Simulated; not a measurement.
A set of 12 reactions (ligand exchange), with CCSD(T)/CBS values in kJ/mol:

```
                                                                     reaction      ΔE
                                       `CSBCl` + `N=C=O` → `O=C=NBCl` + CH₃SH   -16.3
                        `CC[SiH2][SiH3]` + `O=CO` → `O=CO[SiH2][SiH3]` + `CC`   -87.5
                              `C[SiH2]SS` + `OC(F)F` → `C[SiH2]OC(F)F` + `SS`   -21.4
`N[SiH2]S[SiH](N)Cl` + `N[Si](O)(O)O` → `N[SiH2]O[Si](N)(O)O` + `N[SiH](S)Cl`   -51.4
                         `C[O][AlH][CH2]Cl` + CH₃OH → `C[O][AlH][O]C` + `CCl`  -133.7
                                   `CC[SiH2][TeH]` + PH₃ → `CC[SiH2]P` + H₂Te    47.0
                                `F[SiH2][AlH2]` + PH₃ → `[AlH2][SiH2]P` + H–F    89.6
                                `BC(N)=O` + `O[SiH2]S` → `BO[SiH2]S` + `NC=O`  -120.6
    `CO[SiH2]S[SiH2]Cl` + `C[SiH](N)Cl` → `C[SiH](Cl)N[SiH2]Cl` + `CO[SiH2]S`     1.3
                                  `N[SiH2]CF` + `BNC` → `BN(C)[SiH2]N` + `CF`   -68.0
      `C[SiH2][Al]([CH3])[Cl]` + `C[SeH]` → `C[SiH2][Se]C` + `[CH3][AlH][Cl]`   -64.4
   `N[SiH2]S[SiH](N)O` + `N[SiH](O)F` → `N[Si@H](F)O[Si@@H](N)O` + `N[SiH2]S`   -47.2
```

Computed with an electronic-structure code on PBE0-D4/def2-TZVP structures; ΔE is electronic, products minus reactants. CBS: MP2 limit from def2 TZ/QZ plus the TZ coupled-cluster correction, frozen cores. This one scheme is used for every species. DFT in def2-TZVPP. B3LYP here is the variant with VWN-RPA as its local correlation; programs differ in this. Elements past krypton have def2 core potentials. For Se, Te outer-core shells are correlated without core-valence functions, which leaves a few kJ/mol of doubt a bond. Scalar relativity is left out up to krypton. One conformer a species, not always the lowest. Close contacts that the SMILES don't draw, and that count in the energies: Cl···Al 2.55 Å in `C[O][AlH][CH2]Cl`; O···B 1.68 Å in `BC(N)=O`.

Give the mean, mean absolute and largest difference (level minus CCSD(T)/CBS, kJ/mol) for: r2SCAN-D4, B3LYP-D4, ωB97X-V, ωB97M-V, B2PLYP, r2SCAN, PBE0, B3LYP, HF/def2-TZVPP, CCSD(T)/def2-TZVPP, MP2/def2-QZVPP, SCS-MP2/def2-QZVPP, HF/CBS(def2), CCSD/CBS(def2). (Best estimate.)

The program gave:
| level | mean | mean absolute | largest |
| --- | --- | --- | --- |
| r2SCAN-D4 | 2.8 | 3.8 | 8.9 |
| B3LYP-D4 | -1.0 | 3.7 | 7.9 |
| ωB97X-V | 0.6 | 3.1 | 8.2 |
| ωB97M-V | 0.9 | 2.7 | 7.8 |
| B2PLYP | -2.0 | 5.2 | 13.0 |
| r2SCAN | 2.7 | 3.8 | 9.2 |
| PBE0 | 5.3 | 7.3 | 12.1 |
| B3LYP | -1.9 | 8.1 | 17.4 |
| HF/def2-TZVPP | -12.4 | 18.4 | -35.9 |
| CCSD(T)/def2-TZVPP | -0.9 | 2.4 | 5.4 |
| MP2/def2-QZVPP | -0.1 | 3.5 | -9.8 |
| SCS-MP2/def2-QZVPP | -2.7 | 4.9 | 9.9 |
| HF/CBS(def2) | -13.6 | 19.9 | -38.8 |
| CCSD/CBS(def2) | -2.1 | 3.2 | -7.3 |

The largest T1 diagnostic in the set is 0.018, for `N=C=O` (customary mark 0.02).

CCSD(T)/CBS is a level of theory with its own doubt, and the functionals carry their triple-zeta basis error, so these figures describe this set and don't rank the functionals.

Wall-clock times of runs on species here (2 to 15 atoms): PBE0-D4/def2-TZVPP single point (47 runs), 0.15 to 15 s each on 2 to 4 threads, plus one NVIDIA H100 GPU for 6 of the runs; r2SCAN-D4/def2-TZVPP single point (47 runs), 0.5 to 29 s each on 2 to 4 threads, plus one NVIDIA H100 GPU for 6 of the runs; wB97X-V/def2-TZVPP single point (47 runs), 0.4 to 18 s each on 2 to 4 threads, plus one NVIDIA H100 GPU for 6 of the runs; CCSD(T)/def2-QZVPP single point (13 runs), 0.75 s to 8 min each on 2 to 4 threads, plus one NVIDIA H100 GPU for 2 of the runs; CCSD(T)/def2-TZVPP single point (47 runs), 0.25 s to 7.9 min each on 2 to 4 threads, plus one NVIDIA H100 GPU for 9 of the runs; PBE0-D4/def2-TZVP vibrational analysis (36 runs), 1.2 s to 3.6 min each on 2 to 4 threads, plus one NVIDIA H100 GPU for 2 of the runs. They ran on various AMD EPYC, Arm Neoverse and Intel Xeon processors (where recorded). Some hosts and some GPUs were shared with other jobs. The program was a development build.
